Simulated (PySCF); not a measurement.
Molfile (atoms numbered from 1):
```
C9H9FO2
     RDKit          3D

 21 21  0  0  0  0  0  0  0  0999 V2000
    3.6208    0.8542   -0.4620 C   0  0  0  0  0  0  0  0  0  0  0  0
    2.7450   -0.3837   -0.4373 C   0  0  0  0  0  0  0  0  0  0  0  0
    1.3953    0.0233   -0.2070 O   0  0  0  0  0  0  0  0  0  0  0  0
    0.4846   -0.9517   -0.1532 C   0  0  0  0  0  0  0  0  0  0  0  0
    0.7513   -2.1211   -0.2883 O   0  0  0  0  0  0  0  0  0  0  0  0
   -0.8877   -0.4348    0.0926 C   0  0  0  0  0  0  0  0  0  0  0  0
   -1.9368   -1.3472    0.1713 C   0  0  0  0  0  0  0  0  0  0  0  0
   -3.2273   -0.9066    0.4008 C   0  0  0  0  0  0  0  0  0  0  0  0
   -3.4857    0.4455    0.5533 C   0  0  0  0  0  0  0  0  0  0  0  0
   -2.4306    1.3384    0.4709 C   0  0  0  0  0  0  0  0  0  0  0  0
   -2.6802    2.6552    0.6181 F   0  0  0  0  0  0  0  0  0  0  0  0
   -1.1325    0.9263    0.2433 C   0  0  0  0  0  0  0  0  0  0  0  0
    3.5537    1.3801    0.4864 H   0  0  0  0  0  0  0  0  0  0  0  0
    3.3005    1.5244   -1.2550 H   0  0  0  0  0  0  0  0  0  0  0  0
    4.6533    0.5665   -0.6361 H   0  0  0  0  0  0  0  0  0  0  0  0
    3.0460   -1.0719    0.3605 H   0  0  0  0  0  0  0  0  0  0  0  0
    2.7919   -0.9264   -1.3879 H   0  0  0  0  0  0  0  0  0  0  0  0
   -1.7168   -2.3966    0.0497 H   0  0  0  0  0  0  0  0  0  0  0  0
   -4.0391   -1.6149    0.4622 H   0  0  0  0  0  0  0  0  0  0  0  0
   -4.4836    0.8138    0.7327 H   0  0  0  0  0  0  0  0  0  0  0  0
   -0.3311    1.6442    0.1845 H   0  0  0  0  0  0  0  0  0  0  0  0
  1  2  1  0
  2  3  1  0
  3  4  1  0
  4  5  2  0
  4  6  1  0
  6  7  2  0
  7  8  1  0
  8  9  2  0
  9 10  1  0
 10 11  1  0
 10 12  2  0
 12  6  1  0
  1 13  1  0
  1 14  1  0
  1 15  1  0
  2 16  1  0
  2 17  1  0
  7 18  1  0
  8 19  1  0
  9 20  1  0
 12 21  1  0
M  END
```

Calculated, not measured (PySCF 2.14): GIAO PBE0/pcSseg-1 shieldings, GFN2-xTB structure. A single conformation, non-relativistic Hamiltonian, one averaged value for each set of equivalent atoms, isolated molecule.

δ = σ(ref) − σ, references computed at the same level: TMS for ¹³C (σ = 186.93 ppm).

Question: Do the ¹³C shifts follow the atomic charges (in e)? Tabulate both.

Answer: 
```csv
atoms,hybridisation,δ (ppm),σ para (ppm),Hirshfeld,IAO,Mulliken,ESP-fitted
C10,sp2,172.6,-240,+0.09,+0.29,+0.34,+0.43
C4,sp2,171.3,-235,+0.21,+0.51,+0.66,+0.76
C6,sp2,137.5,-212,-0.02,-0.05,-0.44,-0.08
C8,sp2,135.3,-205,-0.04,-0.14,-0.06,-0.07
C7,sp2,132.4,-191,-0.04,-0.14,+0.06,-0.20
C9,sp2,126.2,-197,-0.06,-0.18,-0.12,-0.32
C12,sp2,122.9,-187,-0.06,-0.18,-0.00,-0.32
C2,sp3,64.6,-120,+0.01,-0.05,-0.00,+0.31
C1,sp3,16.0,-76,-0.12,-0.43,-0.26,-0.44
```

Correlation coefficients of δ with charge over these carbons: Hirshfeld +0.65, IAO +0.74, Mulliken +0.55, ESP-fitted +0.51; with the paramagnetic shielding -1.00. Among the 7 sp2 carbons alone: Hirshfeld +0.93, IAO +0.96, Mulliken +0.77, ESP-fitted +0.97. With so few points, grouped by hybridisation, these coefficients are fragile. Charge is one influence among several: hybridisation and low-lying excitations act through the paramagnetic term.

Shifts are as computed. Against solution values, carbons near 30 ppm lie about +3 ppm off and those near 130 ppm about +5 ppm. Of 1211 compounds with measured shifts, 218 miss one by over three times the rms of a fit or turn the order of signals round; such compounds aren't used in these exercises.

Timing: the PBE0/pcSseg-1 NMR shielding run behind this (21 atoms in its input) took 64 s of wall time on one thread (processor not recorded).
